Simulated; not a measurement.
Results of a calculation; reference values are marked as such.
Problem. Excited configurations of At2+: one electron is placed in a higher orbital outside [Hg] 6p2. The ground configuration is [Hg] 6p3. Code: a radial shooting solver on a logarithmic mesh with Libxc functionals. Model: scalar-relativistic Kohn-Sham, BLYP, spin-polarised, spherical densities, finite nucleus; open shells are filled with parallel spins first (spin-orbit coupling, left out, can overturn this in heavy ions); Fermi nuclear charge, rms radius 5.5391 fm. Excitation = E - E(ground); binding = E(ion) - E, where the ion is the core of charge +3; n* = 3/sqrt(2 binding) in atomic units, and the quantum defect is n - n*.

| outer orbital | excitation (eV) | binding (eV) | n* | quantum defect | eigenvalue (eV) | <r> (bohr) |
|---|---|---|---|---|---|---|
| 5f | 18.035 | 10.198 | 3.465 | 1.535 | -7.150 | 3.600 |
| 6d | 13.496 | 14.737 | 2.883 | 3.117 | -11.698 | 3.483 |
| 6f | 21.656 | 6.577 | 4.315 | 1.685 | -5.373 | 7.501 |
| 7s | 12.804 | 15.429 | 2.817 | 4.183 | -13.038 | 4.162 |
| 7p | 16.451 | 11.782 | 3.224 | 3.776 | -9.930 | 5.104 |
| 7d | 20.238 | 7.995 | 3.914 | 3.086 | -6.749 | 7.064 |

Estimate the row for 7f.

Solution. excitation (eV) 23.699; binding (eV) 4.534; n* 5.197; quantum defect 1.803; eigenvalue (eV) -3.768; <r> (bohr) 11.90. The Delta-SCF ionisation energy is 28.233 eV (NIST Atomic Spectra Database: 26.58 eV, semi-empirical). Self-interaction in the functional shifts the binding energies and quantum defects, so they are the method's values and not measured ones. Open shells are spherical and high-spin; term and fine-structure splittings are not resolved. Spin-orbit splitting is averaged out at the scalar-relativistic level.

Time and hardware: 9 timed runs behind this needed 0.32 to 0.51 s of wall time each (median 0.33 s), on one thread (processor not recorded).
